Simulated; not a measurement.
Bond length: PBE against PBE0 for 16 species with C–H bonds (Å; each level at its own relaxed geometries; where no basis is named, def2-TZVP; DFT functionals carry a dispersion term only where D3 is named).

```json
[
 {"species": "[C3H11OSi]+ (SMILES C[Si](C)(C)[OH2+]), singlet", "quantity": "mean C–H bond", "PBE": "1.100"},
 {"species": "CH12Si4 (SMILES C[Si]([SiH3])([SiH3])[SiH3]), singlet", "quantity": "mean C–H bond", "PBE": "1.099"},
 {"species": "C2H8GaN (SMILES C[CH2][GaH][NH2]), singlet", "quantity": "mean C–H bond", "PBE": "1.102"},
 {"species": "C3H3Al, [CH]1=[C]2[CH2][Al]12 (Cs), singlet", "quantity": "mean C–H bond", "PBE": "1.090"},
 {"species": "GeCl3(CH3), singlet", "quantity": "mean C–H bond", "PBE": "1.097"},
 {"species": "C2H6Ge (SMILES C=[CH][GeH3]), singlet", "quantity": "mean C–H bond", "PBE": "1.095"},
 {"species": "CH6F2Si2 (SMILES F[SiH](F)C[SiH3]), singlet", "quantity": "mean C–H bond", "PBE": "1.103"},
 {"species": "C3H8Si (SMILES C/C=C\\[SiH3]), singlet", "quantity": "mean C–H bond", "PBE": "1.100"},
 {"species": "CH4Ga2, [Ga][CH2][GaH2] (Cs), singlet", "quantity": "mean C–H bond", "PBE": "1.106"},
 {"species": "C2H8OSi (SMILES CC[SiH2]O), singlet", "quantity": "mean C–H bond", "PBE": "1.101"},
 {"species": "C3H8Ga2, [CH2]1[CH2][GaH][CH2][GaH]1 (C1), singlet", "quantity": "mean C–H bond", "PBE": "1.103"},
 {"species": "C3H10Ge (SMILES C[CH2][GeH2][CH3]), singlet", "quantity": "mean C–H bond", "PBE": "1.100"},
 {"species": "C2H8OSi2 (SMILES [SiH3][SiH]1COC1), singlet", "quantity": "mean C–H bond", "PBE": "1.103"},
 {"species": "C2H10Ge2 (SMILES [CH3][GeH2][CH2][GeH3]), singlet", "quantity": "mean C–H bond", "PBE": "1.099"},
 {"species": "[C3H9OSi]+, singlet", "quantity": "mean C–H bond", "PBE": "1.099"},
 {"species": "CH2Cl2Si, C=[Si](Cl)Cl (C2v), singlet", "quantity": "mean C–H bond", "PBE": "1.089"}
]
```

Question: Predict the sign and size of the difference between PBE and PBE0 for these rows.

Answer: Over these rows PBE lies above PBE0 in 16 and below it in 0. Mean signed difference +0.007 Å (median +0.007), mean absolute 0.007 Å. Range: +0.007 ([C3H11OSi]+ (SMILES C[Si](C)(C)[OH2+]), singlet) to +0.008 (C3H3Al, [CH]1=[C]2[CH2][Al]12 (Cs), singlet); nearest: [C3H11OSi]+ (SMILES C[Si](C)(C)[OH2+]), singlet; CH12Si4 (SMILES C[Si]([SiH3])([SiH3])[SiH3]), singlet; C2H8GaN (SMILES C[CH2][GaH][NH2]), singlet; GeCl3(CH3), singlet; C2H6Ge (SMILES C=[CH][GeH3]), singlet; CH6F2Si2 (SMILES F[SiH](F)C[SiH3]), singlet; CH4Ga2, [Ga][CH2][GaH2] (Cs), singlet; C2H8OSi (SMILES CC[SiH2]O), singlet; C3H8Ga2, [CH2]1[CH2][GaH][CH2][GaH]1 (C1), singlet; C3H10Ge (SMILES C[CH2][GeH2][CH3]), singlet; C2H10Ge2 (SMILES [CH3][GeH2][CH2][GeH3]), singlet; [C3H9OSi]+, singlet; CH2Cl2Si, C=[Si](Cl)Cl (C2v), singlet.

```json
[
 {"species": "[C3H11OSi]+ (SMILES C[Si](C)(C)[OH2+]), singlet", "quantity": "mean C–H bond", "PBE": "1.100", "PBE0": "1.093", "PBE − PBE0": "+0.007"},
 {"species": "CH12Si4 (SMILES C[Si]([SiH3])([SiH3])[SiH3]), singlet", "quantity": "mean C–H bond", "PBE": "1.099", "PBE0": "1.092", "PBE − PBE0": "+0.007"},
 {"species": "C2H8GaN (SMILES C[CH2][GaH][NH2]), singlet", "quantity": "mean C–H bond", "PBE": "1.102", "PBE0": "1.095", "PBE − PBE0": "+0.007"},
 {"species": "GeCl3(CH3), singlet", "quantity": "mean C–H bond", "PBE": "1.097", "PBE0": "1.090", "PBE − PBE0": "+0.007"},
 {"species": "C2H6Ge (SMILES C=[CH][GeH3]), singlet", "quantity": "mean C–H bond", "PBE": "1.095", "PBE0": "1.087", "PBE − PBE0": "+0.007"},
 {"species": "CH6F2Si2 (SMILES F[SiH](F)C[SiH3]), singlet", "quantity": "mean C–H bond", "PBE": "1.103", "PBE0": "1.096", "PBE − PBE0": "+0.007"},
 {"species": "CH4Ga2, [Ga][CH2][GaH2] (Cs), singlet", "quantity": "mean C–H bond", "PBE": "1.106", "PBE0": "1.099", "PBE − PBE0": "+0.007"},
 {"species": "C2H8OSi (SMILES CC[SiH2]O), singlet", "quantity": "mean C–H bond", "PBE": "1.101", "PBE0": "1.094", "PBE − PBE0": "+0.007"},
 {"species": "C3H8Ga2, [CH2]1[CH2][GaH][CH2][GaH]1 (C1), singlet", "quantity": "mean C–H bond", "PBE": "1.103", "PBE0": "1.096", "PBE − PBE0": "+0.007"},
 {"species": "C3H10Ge (SMILES C[CH2][GeH2][CH3]), singlet", "quantity": "mean C–H bond", "PBE": "1.100", "PBE0": "1.093", "PBE − PBE0": "+0.007"},
 {"species": "C2H10Ge2 (SMILES [CH3][GeH2][CH2][GeH3]), singlet", "quantity": "mean C–H bond", "PBE": "1.099", "PBE0": "1.092", "PBE − PBE0": "+0.007"},
 {"species": "[C3H9OSi]+, singlet", "quantity": "mean C–H bond", "PBE": "1.099", "PBE0": "1.092", "PBE − PBE0": "+0.007"},
 {"species": "CH2Cl2Si, C=[Si](Cl)Cl (C2v), singlet", "quantity": "mean C–H bond", "PBE": "1.089", "PBE0": "1.082", "PBE − PBE0": "+0.007"},
 {"species": "C3H3Al, [CH]1=[C]2[CH2][Al]12 (Cs), singlet", "quantity": "mean C–H bond", "PBE": "1.090", "PBE0": "1.082", "PBE − PBE0": "+0.008"},
 {"species": "C3H8Si (SMILES C/C=C\\[SiH3]), singlet", "quantity": "mean C–H bond", "PBE": "1.100", "PBE0": "1.092", "PBE − PBE0": "+0.008"},
 {"species": "C2H8OSi2 (SMILES [SiH3][SiH]1COC1), singlet", "quantity": "mean C–H bond", "PBE": "1.103", "PBE0": "1.095", "PBE − PBE0": "+0.008"}
]
```

PBE0 is itself an approximate functional, so these are differences between two approximations. How the rows were picked: each rests on the lowest structure that PBE0 found for a species, here main-group singlets alone whose bonds of this kind lie within 0.06 Å of each other, and only if it has the bonds drawn (isomer and cluster sets apart). 211 such values of this class stand on points that pass the checks (modes over 15 cm⁻¹, clear bonding, no singlet with degenerate open orbitals and, where defined, T1 under 0.022 for singlets or 0.03 for open shells and <S²> within 0.1 of the pure value); species with a large T1 in CCSD(T) are not taken. For 206 of them PBE reaches like points (same bonds, angles within 12°, torsions within 30°, angle sums at three-coordinate atoms within 8°) that pass too; the other 5 are left out, so the spread may be understated. These 16, one a species, are a random draw from those not tabulated elsewhere. Differences are taken before rounding.

C3H3Al, [CH]1=[C]2[CH2][Al]12 (Cs), singlet: The multiplicity was held at 1; other spin states were not compared, and one may lie lower.
